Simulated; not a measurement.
```yaml
crystal:
  periodic: [false, false, false]
  atoms:
    - {symbol: Ca, position_ang: [-0.174044, -3.148425, -3.132935]}
    - {symbol: O, position_ang: [-0.200789, -3.242042, -1.081303]}
    - {symbol: Ca, position_ang: [0.361198, -3.349580, 1.093237]}
    - {symbol: O, position_ang: [-0.368394, -3.179805, 3.019216]}
    - {symbol: O, position_ang: [-0.199490, -1.096839, -3.213967]}
    - {symbol: Ca, position_ang: [-0.346241, -0.970654, -0.939819]}
    - {symbol: O, position_ang: [0.500425, -1.081948, 1.120403]}
    - {symbol: Ca, position_ang: [-0.224538, -1.110753, 3.230319]}
    - {symbol: Ca, position_ang: [0.312510, 1.096611, -3.317543]}
    - {symbol: O, position_ang: [0.385195, 1.125159, -1.055852]}
    - {symbol: Ca, position_ang: [0.933527, 1.125293, 1.114565]}
    - {symbol: O, position_ang: [0.020257, 1.132158, 3.228044]}
    - {symbol: O, position_ang: [-0.312374, 3.064350, -3.172207]}
    - {symbol: Ca, position_ang: [-0.247277, 3.263098, -1.098209]}
    - {symbol: O, position_ang: [0.093221, 3.276493, 1.133312]}
    - {symbol: Ca, position_ang: [-0.533185, 3.096885, 3.072748]}
basis:
  gaussian: {orbitals: def2-TZVP, initial_orbitals: start.molden}
hamiltonian: {xc: pbe0, dispersion: d4}
scf: {omitted_lower_state_checks: [starts]}
output: {forces: true, orbitals: {seedname: orbitals}}
```

The file start.molden holds the orbitals of an earlier run on this structure, at another level or in another basis.

```sh
$ dft run in.yaml --threads 4 --pin off --events-out ev --progress --plain --max-ram 6963MiB
```

(1) Does this run fit into the memory that it is given?

## Answers

(1) No. It has 536 basis functions, and the program plans for 10 GiB where 7 GiB are given.

Run time: the PBE0-D4/def2-TZVP single point behind this (16 atoms in its input) lasted 26 s of wall time on 4 threads of Arm Neoverse V2. The host was shared, so the time is rough. The program was a development build.
